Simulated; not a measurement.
Reactions of `Cl[SiH2][S][GeH3]`.

Gas-phase electronic energies from the program, PBE0-D4/def2-TZVP geometries. CCSD(T)/CBS adds triple-zeta CCSD(T) − MP2 to the extrapolated MP2 energy (def2 sets, frozen cores). This one scheme is used for every species. Double bonds are as drawn, so ΔE can hold a change between cis and trans. Functionals use def2-TZVPP. def2 core potentials past Kr. For Br, Ge, Sn outer-core shells are correlated without core-valence functions, which leaves a few kJ/mol of doubt a bond. Scalar relativity is left out up to krypton. One conformer a species, not always the lowest.

| reaction | ωB97M-V (kcal/mol) | r2SCAN-D4 (kcal/mol) | PBE-D4 (kcal/mol) | MP2/CBS(def2) (kcal/mol) | CCSD(T)/CBS(def2) (kcal/mol) |
| --- | --- | --- | --- | --- | --- |
| `Cl[SiH2][S][GeH3]` + H₂ → `[SiH3]Cl` + `[SH][GeH3]` | 10.8 | 12.1 | 12.3 | 14.6 | 11.7 |
| `Cl[SiH2][S][GeH3]` + `C=CBr` → `C=[C]([GeH3])Br` + `S[SiH2]Cl` | 13.5 | 13.9 | 13.7 | 13.2 | 12.9 |
| `Cl[SiH2][S][GeH3]` + H₂ → GeH₄ + `S[SiH2]Cl` | 5.8 | 6.7 | 6.8 | 9.6 | 7.0 |
| `Cl[SiH2][S][GeH3]` + `F[SiH](F)S` → `F[SiH](F)[S][GeH3]` + `S[SiH2]Cl` | -1.7 | -1.8 | -1.7 | -1.1 | -1.3 |
| `Cl[SiH2][S][GeH3]` + `CC=N` → `C/C=[N]\[GeH3]` + `S[SiH2]Cl` | 13.6 | 13.5 | 13.7 | 13.9 | 13.6 |
| `Cl[SiH2][S][GeH3]` + `[OH][SnH3]` → `[OH][SnH2][SiH2]Cl` + `[SH][GeH3]` | 11.5 | 10.8 | 9.0 | 12.4 | 10.8 |
| `Cl[SiH2][S][GeH3]` + `N[SiH2]N` → `N[SiH2]N[SiH2]Cl` + `[SH][GeH3]` | -2.5 | -1.6 | -0.6 | -0.8 | -1.9 |
| `Cl[SiH2][S][GeH3]` + `C=NC` → `C/N=[CH]\[GeH3]` + `S[SiH2]Cl` | 17.2 | 16.8 | 16.0 | 18.4 | 17.2 |
| `Cl[SiH2][S][GeH3]` + `N[SiH](O)O` → `O[SiH](O)N[SiH2]Cl` + `[SH][GeH3]` | -2.6 | -1.7 | -0.4 | -0.5 | -1.6 |
| `Cl[SiH2][S][GeH3]` + `CN[SiH2]O` → `CN([SiH2]O)[SiH2]Cl` + `[SH][GeH3]` | -0.8 | 0.1 | 1.4 | 0.6 | -0.2 |

Largest T1 diagnostic: 0.014, for `[OH][SnH3]`.

Wall times of runs on species here (2 to 14 atoms): PBE-D4/def2-TZVPP single point (22 runs), 0.1 to 3.7 s each on 2 to 4 threads, plus one NVIDIA H100 GPU for 2 of the runs; PBE0-D4/def2-TZVP vibrational analysis (14 runs), 0.15 s to 2.4 min each on 2 to 4 threads. They ran on various AMD EPYC, Arm Neoverse and Intel Xeon processors (where recorded). Some hosts and some GPUs were shared, and the program was a development build.
